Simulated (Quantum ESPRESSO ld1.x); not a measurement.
Species: At. Configuration: [Xe] 4f14 5d9.75 6s2 6p5 7p0.25 (fractional occupations, a model configuration). All-electron calculation, scalar-relativistic Kohn-Sham, LDA (Slater exchange, Perdew-Zunger correlation), spin-polarised, spherical densities, point nucleus; open shells are filled with parallel spins first. Program: ld1.x of Quantum ESPRESSO 7.5.

Normalised radial functions P(r) = r R(r), r in bohr:

r	5d up	6s down	6p down
0.0005904	0.0000	0.0298	0.0005
0.001001	0.0000	0.0433	0.0011
0.001697	0.0001	0.0608	0.0027
0.002901	0.0003	0.0812	0.0064
0.004919	0.0010	0.0969	0.0147
0.00834	0.0041	0.0918	0.0321
0.01414	0.0157	0.0399	0.0634
0.02398	0.0545	-0.0685	0.1021
0.04098	0.1606	-0.1505	0.1016
0.06948	0.3354	-0.0141	-0.0166
0.1178	0.3463	0.2117	-0.1557
0.1998	-0.1827	-0.0799	0.0364
0.3387	-0.5468	-0.2274	0.2022
0.5743	0.3698	0.4184	-0.2533
0.9815	1.0802	-0.1182	-0.1182
1.664	0.5534	-0.8522	0.6027
2.822	0.0858	-0.4327	0.6046
4.784	0.0028	-0.0535	0.1964
8.112	0.0000	-0.0010	0.0183
13.86	0.0000	0.0000	0.0003
23.51	0.0000	0.0000	0.0000
39.86	0.0000	0.0000	0.0000

5d up: eigenvalue -42.531 eV, 2 radial nodes at r = 0.174, 0.490 bohr, <r> = 1.12 bohr, 90 % of the charge inside 1.66 bohr. 6s down: eigenvalue -21.279 eV, 5 radial nodes at r = 0.0176, 0.0714, 0.184, 0.410, 0.928 bohr, <r> = 1.93 bohr, 90 % of the charge inside 2.79 bohr. 6p down: eigenvalue -8.088 eV, 4 radial nodes at r = 0.0661, 0.189, 0.445, 1.07 bohr, <r> = 2.57 bohr, 90 % of the charge inside 3.83 bohr.

Cost: the calculation behind this needed 1.1 s of wall time on one thread (processor not recorded).
